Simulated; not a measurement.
The numbers below are computed, except where a source is named.
Problem. The mean radii <r> (bohr) of the occupied orbitals of an atom or ion are listed with their occupations. Code: a radial shooting solver on a logarithmic mesh with Libxc functionals. Model: Dirac Kohn-Sham, exchange-only PBE, spin-unpolarised, spherical densities, finite nucleus; Fermi nuclear charge, rms radius of each element as measured or else 0.836 A^(1/3) + 0.57 fm.

| orbital | occ. | <r> |
|---|---|---|
| 1s1/2 | 2 | 0.01181 |
| 2s1/2 | 2 | 0.04866 |
| 2p1/2 | 2 | 0.03877 |
| 2p3/2 | 4 | 0.05031 |
| 3s1/2 | 2 | 0.1274 |
| 3p1/2 | 2 | 0.1188 |
| 3p3/2 | 4 | 0.1394 |
| 3d3/2 | 4 | 0.1196 |
| 3d5/2 | 6 | 0.1255 |
| 4s1/2 | 2 | 0.2746 |
| 4p1/2 | 2 | 0.2712 |
| 4p3/2 | 4 | 0.3103 |
| 4d3/2 | 4 | 0.3037 |
| 4d5/2 | 6 | 0.3148 |
| 4f5/2 | 6 | 0.2970 |
| 4f7/2 | 8 | 0.3023 |
| 5s1/2 | 2 | 0.5566 |
| 5p1/2 | 2 | 0.5723 |
| 5p3/2 | 4 | 0.6541 |
| 5d3/2 | 4 | 0.7129 |
| 5d5/2 | 6 | 0.7407 |
| 6s1/2 | 2 | 1.219 |
| 6p1/2 | 2 | 1.348 |
| 6p3/2 | 4 | 1.607 |
| 5f5/2 | 5.14286 | 1.022 |
| 5f7/2 | 6.85714 | 1.055 |

Name the element and its charge. Open shells, if any, are shared by 2j + 1.

Solution. Z = 101, mendelevium, charge +3: Md3+ in [Rn] 5f12. The 1s radius gives Z: for a bare nucleus <r> = (2 gamma + 1)/(2Z) with gamma = sqrt(1 - (Z/c)^2), 0.01164 bohr for Z = 101, and screening makes it slightly larger (0.01181 here). The occupations add up to 98, and the charge is Z minus that.

Run time: the run behind this took 0.2 s of wall time on one thread (processor not recorded).
